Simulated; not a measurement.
The numbers below are computed, except where a source is named.
Es IV, configuration [Rn] 5f10 (the NIST ground configuration). Code: a radial shooting solver on a logarithmic mesh with Libxc functionals. Model: scalar-relativistic Kohn-Sham, PBE, spin-polarised, spherical densities, point nucleus; open shells are filled with parallel spins first (spin-orbit coupling, left out, can overturn this in heavy ions).

X-ray form factor f0, the Fourier transform of the density (f0(0) = 96):

sin(theta)/lambda (1/angstrom),f0 (electrons)
0.05,95.117
0.1,92.614
0.15,88.876
0.2,84.399
0.25,79.648
0.3,74.974
0.4,66.580
0.5,59.703
0.6,54.068
0.8,45.287
1,38.722
1.25,32.463
1.5,27.440
2,19.894

Timing: the run behind this took 0.5 s (wall time) on one thread (processor not recorded).
